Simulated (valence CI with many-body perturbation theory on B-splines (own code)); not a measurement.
**Forbidden lines of Lv¹³⁺**

Computed by relativistic CI+MBPT: three valence electrons over a frozen Dirac-Fock core [Rn] 5f14, radial functions for each j: 9 s, 9 p, 10 d, 8 f, 5 g, 3 h, 1 i, with the one-electron correlation potential Σ1, the two-electron term Σ2, the three-electron term Σ3, Breit, model QED; selected CI, second order for the rest (own B-spline code, finite nucleus).

No measured spectrum was set against this ion. As an estimate, terms of the open shell hold to 2 to 4 % of their energy, and close levels can change places. Core correlation moves these levels by up to 14000 cm⁻¹, and in measured spectra 5 to 20 % of such shifts remained as error; rates that hang on mixing are uncertain with them. The list stops below the first excitations out of the core. The start configuration was taken from a lighter ion of the sequence.

Lines 1 to 50 of 119 in falling wavelength, among levels below 383540 cm⁻¹, chosen from the decays that carry over 1 % of a level's rate. Wavelengths and rates use the calculated energies, so an error of 3000 cm⁻¹ moves a line at 8620 Å by 26 % and its rate by three times that or more. Electric multipoles are in the length gauge, E1 and E2 with the static RPA response of the core. Weak lines are less certain than strong ones. Lines between different terms over intervals too small for the method are left out, as are lines whose strength nearly cancels.

Levels are named by their leading jj configuration (3d3/2^4 stands for four electrons in 3d with j = 3/2), which in mixed levels can hold well under half, so a name can repeat and another be missing. Letters in brackets count levels of one name in rising energy.

| λ vac (Å) | Upper | Lower | Type | A (s⁻¹) | Branch % |
| --- | --- | --- | --- | --- | --- |
| 8620 | (6d3/2^2 6d5/2) J=7/2 | (6d3/2^2 6d5/2) J=5/2 [a] | M1 | 2.12e+01 | 67.8 |
| 3983 | (6d3/2 6d5/2^2) J=7/2 [b] | (6d3/2 6d5/2^2) J=7/2 [a] | M1 | 3.56e+01 | 1.6 |
| 3946 | (6d3/2^2 6d5/2) J=5/2 [b] | (6d3/2^2 6d5/2) J=7/2 | M1 | 1.66e+01 | 3.0 |
| 3266 | (6d3/2^2 6d5/2) J=5/2 [b] | (6d3/2^2 6d5/2) J=3/2 | M1 | 9.56e+01 | 17.3 |
| 2951 | (6d3/2 6d5/2^2) J=3/2 [b] | (6d3/2 6d5/2^2) J=1/2 | M1 | 9.20e+01 | 1.8 |
| 2795 | (6d3/2 6d5/2^2) J=3/2 [b] | (6d3/2 6d5/2^2) J=3/2 [a] | M1 | 1.37e+02 | 2.7 |
| 2740 | (6d3/2 6d5/2^2) J=3/2 [a] | (6d3/2^2 6d5/2) J=5/2 [b] | M1 | 1.26e+02 | 1.5 |
| 2738 | (6d5/2^3) J=3/2 | (6d3/2 6d5/2^2) J=3/2 [b] | M1 | 1.81e+02 | 2.0 |
| 2707 | (6d3/2^2 6d5/2) J=5/2 [b] | (6d3/2^2 6d5/2) J=5/2 [a] | M1 | 2.68e+01 | 4.9 |
| 2389 | (6d3/2 6d5/2^2) J=5/2 [a] | (6d3/2^2 6d5/2) J=5/2 [b] | M1 | 7.95e+02 | 18.2 |
| 2049 | (6d5/2^3) J=5/2 | (6d3/2 6d5/2^2) J=3/2 [b] | M1 | 4.80e+02 | 4.1 |
| 1986 | (6d3/2 6d5/2^2) J=5/2 [b] | (6d3/2^2 6d5/2) J=5/2 [b] | M1 | 9.99e+02 | 36.7 |
| 1931 | (6d3/2 6d5/2^2) J=7/2 [b] | (6d3/2^2 6d5/2) J=5/2 [b] | M1 | 2.70e+02 | 12.1 |
| 1922 | (6d3/2 6d5/2^2) J=7/2 [a] | (6d3/2^2 6d5/2) J=7/2 | M1 | 1.29e+03 | 18.3 |
| 1919 | (6d5/2^3) J=9/2 | (6d3/2 6d5/2^2) J=11/2 | M1 | 2.77e+02 | 3.2 |
| 1886 | (6d3/2^2 6d5/2) J=5/2 [a] | (6d3/2^3) J=3/2 | M1 | 3.68e+03 | 100.0 |
| 1854 | (6d3/2 6d5/2 7s) J=7/2 [a] | (6d3/2^2 7s) J=5/2 | M1 | 3.53e+03 | 3.5 |
| 1769 | (6d3/2 6d5/2^2) J=9/2 | (6d3/2^2 6d5/2) J=9/2 | M1 | 2.52e+03 | 61.9 |
| 1742 | (6d3/2 6d5/2^2) J=9/2 | (6d3/2^2 6d5/2) J=7/2 | M1 | 1.53e+03 | 37.7 |
| 1711 | (6d5/2^3) J=3/2 | (6d3/2 6d5/2^2) J=5/2 [b] | M1 | 3.52e+02 | 4.0 |
| 1685 | (6d3/2^2 6d5/2) J=3/2 | (6d3/2^3) J=3/2 | M1 | 2.91e+03 | 99.6 |
| 1626 | (6d3/2 6d5/2^2) J=3/2 [a] | (6d3/2^2 6d5/2) J=1/2 | M1 | 8.82e+02 | 10.3 |
| 1585 | (6d5/2^3) J=9/2 | (6d3/2 6d5/2^2) J=9/2 | M1 | 3.38e+03 | 39.2 |
| 1578 | (6d3/2 6d5/2^2) J=1/2 | (6d3/2^2 6d5/2) J=1/2 | M1 | 5.00e+03 | 92.5 |
| 1572 | (6d3/2 6d5/2^2) J=7/2 [a] | (6d3/2^2 6d5/2) J=5/2 [a] | M1 | 5.75e+03 | 81.5 |
| 1547 | (6d3/2^2 6d5/2) J=7/2 | (6d3/2^3) J=3/2 | E2 | 1.01e+01 | 32.2 |
| 1539 | (6d3/2^2 6d5/2) J=1/2 | (6d3/2^3) J=3/2 | M1 | 1.09e+03 | 95.5 |
| 1539 | (6d3/2^2 6d5/2) J=1/2 | (6d3/2^3) J=3/2 | E2 | 4.79e+01 | 4.2 |
| 1516 | (6d3/2 6d5/2 7s) J=5/2 [a] | (6d3/2^2 7s) J=3/2 | M1 | 3.54e+03 | 3.4 |
| 1494 | (6d5/2^3) J=3/2 | (6d3/2 6d5/2^2) J=5/2 [a] | M1 | 2.78e+03 | 31.2 |
| 1490 | (6d3/2 6d5/2^2) J=3/2 [a] | (6d3/2^2 6d5/2) J=3/2 | M1 | 5.14e+03 | 60.3 |
| 1488 | (6d3/2 6d5/2^2) J=5/2 [a] | (6d3/2^2 6d5/2) J=7/2 | M1 | 1.54e+02 | 3.5 |
| 1482 | (6d3/2 6d5/2^2) J=11/2 | (6d3/2^2 6d5/2) J=9/2 | M1 | 1.70e+03 | 99.0 |
| 1461 | (6d5/2^3) J=9/2 | (6d3/2 6d5/2^2) J=7/2 [a] | M1 | 4.85e+03 | 56.3 |
| 1449 | (6d3/2 6d5/2^2) J=1/2 | (6d3/2^2 6d5/2) J=3/2 | M1 | 3.09e+02 | 5.7 |
| 1444 | (6d5/2^3) J=5/2 | (6d3/2 6d5/2^2) J=7/2 [b] | M1 | 1.09e+03 | 9.3 |
| 1432 | (6d3/2 6d5/2 7s) J=5/2 [b] | (6d3/2^2 7s) J=5/2 | M1 | 2.03e+03 | 1.4 |
| 1420 | (6d5/2^3) J=3/2 | (6d3/2 6d5/2^2) J=1/2 | M1 | 2.11e+03 | 23.7 |
| 1414 | (6d5/2^3) J=5/2 | (6d3/2 6d5/2^2) J=5/2 [b] | M1 | 1.62e+03 | 13.8 |
| 1384 | (6d3/2 6d5/2^2) J=3/2 [b] | (6d3/2^2 6d5/2) J=5/2 [b] | M1 | 2.77e+03 | 55.0 |
| 1383 | (6d5/2^3) J=3/2 | (6d3/2 6d5/2^2) J=3/2 [a] | M1 | 3.24e+03 | 36.5 |
| 1380 | (6d3/2 6d5/2^2) J=5/2 [a] | (6d3/2^2 6d5/2) J=3/2 | M1 | 2.92e+03 | 66.7 |
| 1362 | (6d3/2 6d5/2^2) J=3/2 [a] | (6d3/2^2 6d5/2) J=5/2 [a] | M1 | 2.29e+03 | 26.8 |
| 1321 | (6d3/2 6d5/2^2) J=5/2 [b] | (6d3/2^2 6d5/2) J=7/2 | M1 | 1.40e+03 | 51.6 |
| 1311 | (6d3/2 6d5/2^2) J=7/2 [b] | (6d3/2^2 6d5/2) J=9/2 | M1 | 7.74e+02 | 34.5 |
| 1311 | (6d3/2 6d5/2^2) J=7/2 [b] | (6d3/2^2 6d5/2) J=9/2 | E2 | 4.47e+01 | 2.0 |
| 1297 | (6d3/2 6d5/2^2) J=7/2 [b] | (6d3/2^2 6d5/2) J=7/2 | M1 | 8.95e+02 | 40.0 |
| 1269 | (6d3/2 6d5/2^2) J=5/2 [a] | (6d3/2^2 6d5/2) J=5/2 [a] | M1 | 4.22e+02 | 9.6 |
| 1262 | (6d5/2^3) J=5/2 | (6d3/2 6d5/2^2) J=5/2 [a] | M1 | 3.10e+03 | 26.4 |
| 1182 | (6d5/2^3) J=5/2 | (6d3/2 6d5/2^2) J=3/2 [a] | M1 | 3.31e+03 | 28.2 |

Cost: the run behind this took 2.3 min of wall time on one thread of Arm Neoverse V1. The host was shared with other jobs.
